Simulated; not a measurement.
Results of a calculation; reference values are marked as such.
Bh4+, configuration [Rn] 5f14 6d3. Code: a radial shooting solver on a logarithmic mesh with Libxc functionals. Model: Dirac Kohn-Sham, RPBE, spin-unpolarised, spherical densities, finite nucleus; open shells are shared between the two j in proportion to 2j + 1; Fermi nuclear charge, rms radius 5.97 fm (estimated from 0.836 A^(1/3) + 0.57 fm).

Radial electron density D(r) = 4 pi r^2 rho(r):

r (bohr),D(r) (e/bohr)
0.002448,126.1
0.002849,140.2
0.003317,153.6
0.003862,165.7
0.00446,175.1
0.005192,182.1
0.006044,185.4
0.007037,184.6
0.008126,180.4
0.009461,173.3
0.01101,165.3
0.01282,159.1
0.01493,157.4
0.01724,162.0
0.02007,173.5
0.02336,189.5
0.0272,205.2
0.03141,213.9
0.03657,212.4
0.04257,200.5
0.04956,185.0
0.05723,176.8
0.06663,182.4
0.07757,199.8
0.0903,214.8
0.1043,212.1
0.1214,188.4
0.1413,159.0
0.1645,146.1
0.19,154.1
0.2212,166.0
0.2575,157.2
0.2998,124.2
0.349,87.41
0.4031,67.81
0.4692,64.27
0.5463,64.83
0.636,59.04
0.7345,48.22
0.855,36.30
0.9954,26.75
1.159,19.40
1.338,13.68
1.558,8.732
1.814,5.057
2.111,2.643
2.438,1.295
2.839,0.5437
3.305,0.1962
3.847,0.05633
4.443,0.01304
5.173,0.001957
6.022,0.0001932

D(r) has 5 maxima, at r = 0.00634, 0.0332, 0.0955, 0.228, 0.525 bohr, and minima at 0.0145, 0.0586, 0.166, 0.454 bohr, inside which lie 2.19, 10.67, 30.42, 63.58 electrons.

Timing: the calculation behind this took 0.19 s (wall time) on one thread (processor not recorded).
